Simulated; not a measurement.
Ideal-gas functions of BFH5NSi (`B[SiH](N)F`) at 800 K and 1 bar, from a frequency run at PBE0-D4/def2-TZVP.

Molar mass 76.94 g/mol, point group C1 (symmetry number 1), electronic degeneracy 1, moments of inertia 82.87, 83.431, 140.703 u Å². Harmonic wavenumbers (cm⁻¹, unscaled): 115, 181, 237, 292, 353, 393, 579, 640, 756, 821, 855, 889, 909, 937, 1174, 1582, 2228, 2582, 2667, 3611, 3708.

Use S(trans) = R[1.5 ln M + 2.5 ln T − 1.1517]; rotational temperatures θ = 24.2544 K / I; S(rot) = R[ln(√π/σ · √(T³/θAθBθC)) + 1.5]; for each mode x = 1.438777 ν̃/T, S = R[x/(eˣ − 1) − ln(1 − e⁻ˣ)] and H = RT x/(eˣ − 1); 1 cm⁻¹ = 0.0119627 kJ/mol; R = 8.31446 J/(mol·K).

**Question.** By hand: the entropy, in J/(mol·K).

**Answer.** Translation 183.5. Rotation: θ = 0.2927, 0.2907, 0.1724 K, giving 118.2. Vibration, mode by mode: 21.43, 17.68, 15.47, 13.76, 12.23, 11.37, 8.34, 7.59, 6.37, 5.79, 5.51, 5.25, 5.10, 4.89, 3.49, 1.96, 0.77, 0.46, 0.40, 0.09, 0.08, in all 148.0. Electronic 0.0. Sum 449.7 J/(mol·K).

**Question.** By hand: H − E and G − E in kJ/mol, counted from the electronic energy.

**Answer.** Zero-point energy ½ × 25509 × 0.0119627 = 152.6; thermal vibration 59.7; translation, rotation and pV give 4 RT = 26.6. H − E = 238.9 kJ/mol, and G − E = 238.9 − 800 × 449.7/1000 = -120.9 kJ/mol.

Vibration gives 33 % of the entropy, 21.4 J/(mol·K) of it from the mode under 150 cm⁻¹: soft modes count most, and the harmonic formula is weakest for them. The sum counts one conformer and one mirror image; others add a mixing term.

Wall-clock times of runs on this molecule (9 atoms): PBE0-D4/def2-TZVP relaxation, 39 s; PBE0-D4/def2-TZVP vibrational analysis, 87 s. They ran on 2 threads of Intel Xeon Platinum 8488C. The hosts were shared, and the program was a development build.
